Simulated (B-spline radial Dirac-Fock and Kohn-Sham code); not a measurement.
**Binding energies of Ds⁶⁴⁺**

System: Ds⁶⁴⁺, configuration [Kr] 4d10 (predicted ground configuration); nuclear rms radius 6.0522 fm (A = 282).

Input of the calculation (task.json; shells as n, l, electrons):

```json
{"items": [{
  "Z": 110,
  "q": 64,
  "cfg": [[1, 0, 2], [2, 0, 2], [2, 1, 6], [3, 0, 2], [3, 1, 6], [3, 2, 10], [4, 0, 2], [4, 1, 6], [4, 2, 10]],
  "A": 282,
  "rrms": 6.0522,
  "do": ["binding"]
}]}
```

Command: `python xray_run.py task.json out`

Method: relaxed Dirac-Fock hole states (ΔSCF) with Breit and QED corrections and a finite nucleus. Computed with a B-spline atomic structure program. Electron correlation is not included. Energies are counted from the vacuum level.

All terms are in eV, carry their sign (relaxation lowers the binding energy) and add up to the binding energy; ⟨r⟩ is the mean radius of the orbital in the initial state.

```csv
subshell,−ε (Koopmans),relaxation,Breit,self-energy,vacuum polarisation,binding energy,⟨r⟩ (bohr)
1s,186904.3,-88.04,-921.41,-746.86,252.22,185400.2,0.010
2s,40781.2,-37.12,-130.24,-141.20,47.92,40520.6,0.042
2p1/2,39726.7,-44.75,-215.92,-29.37,11.21,39447.9,0.033
2p3/2,29933.1,-33.65,-96.19,-12.74,-1.22,29789.3,0.046
3s,13582.9,-11.37,-29.75,-33.25,11.77,13520.3,0.109
3p1/2,13091.9,-13.02,-48.08,-7.90,3.09,13026.0,0.101
3p3/2,10671.8,-9.38,-20.91,-3.95,-0.38,10637.1,0.124
3d3/2,9933.0,-12.19,-19.57,1.54,-0.43,9902.3,0.105
3d5/2,9510.3,-11.02,-13.40,0.57,-0.39,9486.1,0.111
4s,6113.7,-2.09,-9.66,-10.68,3.80,6095.1,0.225
4p1/2,5881.1,-2.34,-15.16,-2.50,1.03,5862.1,0.220
4p3/2,5089.0,-1.63,-6.33,-1.32,-0.13,5079.6,0.253
4d3/2,4735.9,-1.92,-5.87,0.44,-0.14,4728.4,0.241
4d5/2,4596.0,-1.67,-3.94,0.13,-0.12,4590.4,0.250
```

For the deepest level, K (1s), the Breit terms make up -0.497 % of the binding energy, QED -0.267 % and orbital relaxation -0.047 %.

Spin-orbit splittings: 2p 9658.6 eV, 3p 2388.8 eV, 3d 416.3 eV, 4p 782.5 eV, 4d 138.0 eV.

Going to the tabulated ground configuration of the next ion removes an electron from N5 (4d5/2), computed at 4590.4 eV. NIST lists 4590 ± 24 eV as the ionisation energy of this species (theoretical), -0.38 eV from the computed value, within the stated uncertainty.
